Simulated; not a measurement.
Values are calculated unless marked as measured or tabulated.
Coulomb parameter of the 5f shell of the americium ion Am+ in the model configuration [Rn] 5f6 7s1 7p1, as a second difference U = [E(n + 0.5) + E(n - 0.5) - 2 E(n)] / (0.5)^2 with all orbitals relaxed. "Bare": the charge of the atom changes with n. "Screened": the 7p shell takes up the change at fixed total charge, which measures U(5f,5f) + U(7p,7p) - 2 U(5f,7p). Level of theory: scalar-relativistic Kohn-Sham, PBE, spin-unpolarised, spherical densities, finite nucleus; Fermi nuclear charge, rms radius 5.9048 fm (a radial shooting solver on a logarithmic mesh with Libxc functionals).

start: configuration [Rn] 5f6 7s1 7p1; E - E(n) (eV) 0.000
bare +0.5: configuration [Rn] 5f6.5 7s1 7p1; E - E(n) (eV) -6.126
bare -0.5: configuration [Rn] 5f5.5 7s1 7p1; E - E(n) (eV) 9.198
screened +0.5: configuration [Rn] 5f6.5 7s1 7p0.5; E - E(n) (eV) -3.687
screened -0.5: configuration [Rn] 5f5.5 7s1 7p1.5; E - E(n) (eV) 5.009

U(bare) = 12.289 eV, U(screened by 7p) = 5.288 eV, against the Slater integral F0(5f,5f) = 19.752 eV with frozen orbitals.

Timing: 5 timed runs behind this took 0.19 s of wall time each, on one thread (processor not recorded).
